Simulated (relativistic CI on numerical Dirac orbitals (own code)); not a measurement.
# Es92+: sensitivity of the levels to the model

Base calculation: Dirac-Coulomb-Breit CI, separate exchange-only KLI orbitals for each configuration, model QED, unscaled Slater integrals.

CI space (outside the closed core 1s2): 2s²2p³, 2s2p⁴, 2p⁵, 2s²2p²3s, 2s²2p²3p, 2s²2p²3d, 2p⁴3s, 2p⁴3p, 2p⁴3d, 2s2p³3s, 2s2p³3p, 2s2p³3d, 2s²2p²4s, 2s²2p²4p, 2s²2p²4d, 2s²2p²4f, 2s²2p3s², 2s²2p3s3p, 2s²2p3s3d, 2s²2p²5s, 2s²2p3p², 2s²2p²5p, 2s²2p²5d, 2s²2p²5f, 2s²2p²5g, 2s²2p3p3d, 2s2p³4s, 2s2p²3s², 2s²2p3d², 2s2p³4p, 2s2p³4d, 2s2p³4f, 2s2p²3s3p, 2s2p²3s3d, 2s2p²3p², 2s2p²3p3d. Levels of other configurations are missing.

Variants: (1) QED terms removed. Shifts of the energy above 2s²2p³ ²P°3/2, in eV, for the lowest level and the first level of each name with at least 55 % of one term (blank where a level changes its place among those of its configuration and J or its character, or is not in the variant):

```
         Level     Base    Δ(1)
 2s²2p³ ²P°3/2      0.0     0.0
 2s²2p³ ⁴S°3/2   5718.4    +1.4
 2s²2p³ ²D°5/2   5737.1    +1.4
 2s²2p³ ²P°1/2   5827.2    +1.4
   2s2p⁴ ⁴P5/2   6287.8   +50.0
   2s2p⁴ ²S1/2   6453.4   +50.1
   2s2p⁴ ⁴P3/2  12060.2   +51.5
   2s2p⁴ ²D5/2  12102.6   +51.5
   2s2p⁴ ²P1/2  12220.5   +51.6
   2s2p⁴ ²D3/2  12221.9   +51.6
    2p⁵ ²P°3/2  12850.8   +99.8
    2p⁵ ²P°1/2  18626.5  +101.9
2s²2p²3s ⁴P3/2  21188.3    -3.6
2s²2p²3s ²P1/2  21203.5    -3.7
```

At this charge energies of transitions that change n are usually good to better than 1 %, and those within a shell (Δn = 0) to a few per cent.

Ionisation energy from the two ground configurations alone: base 31118.2 eV; QED terms removed 31131.1 eV. The NIST ASD value (theoretical) is 31100 eV.

LS names give the leading component of a level, which can be under half, so a name can repeat, a term be missing and a line seem to break the LS rules.

Cost: of two timed runs behind this, the shorter took 1.3 s of wall time and the longer 3.2 s, on one thread (processor not recorded).
